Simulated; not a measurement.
Results of a calculation; reference values are marked as such.
The nuclear charge of the bohrium ion Bh2+ is varied continuously with 105 electrons held in [Rn] 5f14 6d4 7s1. Code: a radial shooting solver on a logarithmic mesh with Libxc functionals. Model: Dirac Kohn-Sham, BLYP, spin-unpolarised, spherical densities, finite nucleus; open shells are shared between the two j in proportion to 2j + 1; Fermi nuclear charge, rms radius 5.97 fm (estimated from 0.836 A^(1/3) + 0.57 fm). By the Hellmann-Feynman theorem dE/dZ = E(electron-nucleus)/Z, the electronic potential at the nucleus (averaged over a nucleus of fixed radius).

Z      E (hartree)  E(electron-nucleus)/Z (hartree)   HOMO  e(HOMO) (eV)  <r> HOMO (bohr)
106.5  -41267.4269                         -1046.57  6d5/2       -15.233            2.148
107    -41793.2898                         -1056.90  6d5/2       -20.706            2.033
107.5  -42324.3442                         -1067.34  6d5/2       -26.599            1.938
108    -42860.6508                         -1077.91  6d5/2       -32.875            1.858

The central difference of E at Z = 107 is -1056.917 hartree, to compare with the third column; the second derivative is -20.8 hartree.

Timing: 4 timed runs behind this needed 0.27 to 0.28 s of wall time each, on one thread (processor not recorded).
